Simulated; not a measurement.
A set of 12 reactions (group exchange), with CCSD(T)/CBS values in kJ/mol:

```json
{"reaction": "`[CH3][Ge]([CH3])([Cl])[SeH]` + `CC(O)(S)S` → `[CH3][Ge]([CH3])([CH3])[Cl]` + `OC(S)(S)[SeH]`", "ΔE": "100.9"}
{"reaction": "`[CH3][SbH][SH]` + `[SiH3]C1C=N1` → `[CH3][SbH][SiH3]` + `SC1C=N1`", "ΔE": "48.7"}
{"reaction": "`CO[SiH](F)S` + `C1CCCC1` → `CO[SiH2]F` + `SC1CCCC1`", "ΔE": "102.8"}
{"reaction": "`CCC(C)Cl` + BH₃ → `BC(Cl)CC` + CH₄", "ΔE": "-54.2"}
{"reaction": "`[SeH]C1CC=N1` + `NCF` → `NC(F)[SeH]` + `C1=NCC1`", "ΔE": "22.6"}
{"reaction": "`O=C=N[SiH3]` + `FC(F)F` → `FC(F)(F)[SiH3]` + `N=C=O`", "ΔE": "119.7"}
{"reaction": "`[F][GaH][SeH]` + `[CH3][AlH][OH]` → `[CH3][Al]([OH])[SeH]` + `[F][GaH2]`", "ΔE": "-16.9"}
{"reaction": "`[OH][Al]([OH])[OH]` + `C=CF` → `[OH][AlH][OH]` + `O/C=C\\F`", "ΔE": "208.9"}
{"reaction": "`[SeH]C1C[SiH2]1` + `[F][InH][Cl]` → `[F][In]([Cl])[SeH]` + `C1C[SiH2]1`", "ΔE": "-145.2"}
{"reaction": "`[OH][Hf]([Cl])([Cl])[Cl]` + `C#CS(=O)(=O)O` → `C#[C][Hf]([Cl])([Cl])[Cl]` + `O=S(=O)(O)O`", "ΔE": "78.1"}
{"reaction": "`C[N](C)[Cd][OH]` + `Cc1ccc(O)cc1` → `[OH][Cd][OH]` + `Cc1ccc(N(C)C)cc1`", "ΔE": "-54.7"}
{"reaction": "`CO[SiH](F)S` + BH₃ → `B[SiH](F)S` + CH₃OH", "ΔE": "124.9"}
```

Isolated molecules relaxed with PBE0-D4/def2-TZVP; ΔE leaves out vibrations. CCSD(T)/CBS is the MP2 limit (def2-TZVPP, def2-QZVPP) plus CCSD(T) − MP2 in def2-TZVPP, frozen cores. This one scheme is used for every species. Functionals use def2-TZVPP. def2 core potentials past Kr. For Cd, Ga, Ge, Hf, In, Sb, Se outer-core shells are correlated without core-valence functions, which leaves a few kJ/mol of doubt a bond. Scalar relativity is left out up to krypton. One conformer a species, not always the lowest. Close contacts that the SMILES don't draw, and that count in the energies: Cl···B 2.13 Å in `BC(Cl)CC`; S···B 2.08 Å in `B[SiH](F)S`.

Give the mean, mean absolute and largest difference (level minus CCSD(T)/CBS, kJ/mol) for: PBE-D4, r2SCAN-D4, PBE0-D4, ωB97M-V, B2PLYP, r2SCAN, PBE0, MP2/def2-TZVPP, SCS-MP2/def2-TZVPP, CCSD/def2-TZVPP, CCSD(T)/def2-TZVPP, SCS-MP2/def2-QZVPP, HF/CBS(def2), MP2/CBS(def2). (Estimate.)

Computed: 
```csv
level,mean,mean absolute,largest
PBE-D4,-9.4,12.7,-51.8
r2SCAN-D4,-3.9,6.7,-21.0
PBE0-D4,-5.5,7.9,-32.2
ωB97M-V,-1.4,3.9,-8.5
B2PLYP,1.0,2.7,6.9
r2SCAN,-3.8,7.1,-21.7
PBE0,-5.3,8.9,-33.4
MP2/def2-TZVPP,1.7,3.3,11.3
SCS-MP2/def2-TZVPP,3.5,4.6,13.7
CCSD/def2-TZVPP,2.5,3.8,10.8
CCSD(T)/def2-TZVPP,0.4,2.3,6.6
SCS-MP2/def2-QZVPP,3.4,4.3,14.6
HF/CBS(def2),12.1,16.7,74.2
MP2/CBS(def2),1.3,3.3,8.2
```

The largest T1 diagnostic in the set is 0.018, for `N=C=O` (customary mark 0.02).

CCSD(T)/CBS is a level of theory with its own doubt, and the functionals carry their triple-zeta basis error, so these figures describe this set and don't rank the functionals.

Wall times of runs on species here (4 to 23 atoms): PBE-D4/def2-TZVPP single point (46 runs), 0.3 to 14 s each on 2 to 4 threads, plus one NVIDIA H100 GPU for 4 of the runs; B97M-V/def2-TZVPP single point (42 runs), 1 to 34 s each on 2 to 4 threads, plus one NVIDIA H100 GPU for 4 of the runs; MP2/def2-QZVPP single point (37 runs), 1.9 to 85 s each on 2 to 4 threads, plus one NVIDIA H100 GPU for 5 of the runs; PBE0-D4/def2-TZVP vibrational analysis (40 runs), 1.7 s to 8.5 min each on 2 to 4 threads, plus one NVIDIA H100 GPU for 3 of the runs. They ran on various AMD EPYC, Arm Neoverse and Intel Xeon processors (where recorded). Some hosts and some GPUs were shared, and the program was a development build.
